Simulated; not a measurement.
`C#C[SiH2]P` + H₂ → `[SiH3]P` + acetylene at 298.15 K and 1 bar (hydrogenolysis of the Si–C bond).

Gas-phase electronic energies from the program, PBE0-D4/def2-TZVP geometries. CCSD(T)/CBS is the MP2 limit (def2-TZVPP, def2-QZVPP) plus CCSD(T) − MP2 in def2-TZVPP, frozen cores. This one scheme is used for every species. Each species was taken in one conformer, which may not be the lowest.

```
     species  CCSD(T)/CBS energy (Eh)  H − E (kJ/mol)  S (J/(mol·K))
`C#C[SiH2]P`               -709.06864           161.1          331.2
          H₂                 -1.17544            35.1          130.4
   `[SiH3]P`               -633.00997           124.8          279.8
       `C#C`                -77.22717            80.8          200.2
```

H − E and S are ideal-gas, rigid-rotor, harmonic terms from PBE0-D4/def2-TZVP, for one conformer and one mirror image of each species. For small species the MP2-based limit differs from directly extrapolated CCSD(T) by up to some mEh (0.8 for H₂); such offsets cancel only in part. 1 Eh = 2625.50 kJ/mol, R = 8.31446 J/(mol·K).

Q: By hand: ΔE, ΔH, ΔS and ΔG.

A: ΔE = (-633.00997) + (-77.22717) − (-709.06864) − (-1.17544) = 0.00694 Eh = 18.2 kJ/mol. Δ(H − E) = 124.8 + 80.8 − 161.1 − 35.1 = 9.4, so ΔH = 27.6 kJ/mol. ΔS = 279.8 + 200.2 − 331.2 − 130.4 = 18.4 J/(mol·K). ΔG = 27.6 − 298.15 × (18.4)/1000 = 22.1 kJ/mol.

Q: By hand: the equilibrium constant, and the temperature at which ΔG would vanish if ΔH and ΔS stayed fixed.

A: log₁₀ K = −ΔG/(RT ln 10) = -3.9. ΔG = 0 at ΔH/ΔS = 1500 K, though so small a ΔS makes that figure unsure.

ΔH outweighs TΔS. A doubt of 5 kJ/mol in ΔE shifts log₁₀ K by 0.9 here. Other conformers and mirror images would add mixing entropy, several J/(mol·K) or more a flexible species. These are equilibria of isolated gas molecules and say nothing of rates. Largest T1 diagnostic: 0.014 (customary marks: 0.02 for closed shells, 0.045 for open ones).

Wall times of runs on species here (2 to 9 atoms): PBE0-D4/def2-TZVPP single point (4 runs), 0.05 to 4.2 s each on 2 threads; PBE0-D4/def2-TZVP relaxation (4 runs), 0.15 to 33 s each on 2 threads; CCSD(T)/def2-QZVPP single point (3 runs), 0.15 to 16 s each on 2 threads, plus one NVIDIA H100 GPU for one of the runs; PBE0-D4/def2-TZVP vibrational analysis (4 runs), 0.15 s to 2.7 min each on 2 threads. The processor was Arm Neoverse V1 (where recorded). Some hosts and some GPUs were shared, so the times are rough. The program was a development build.
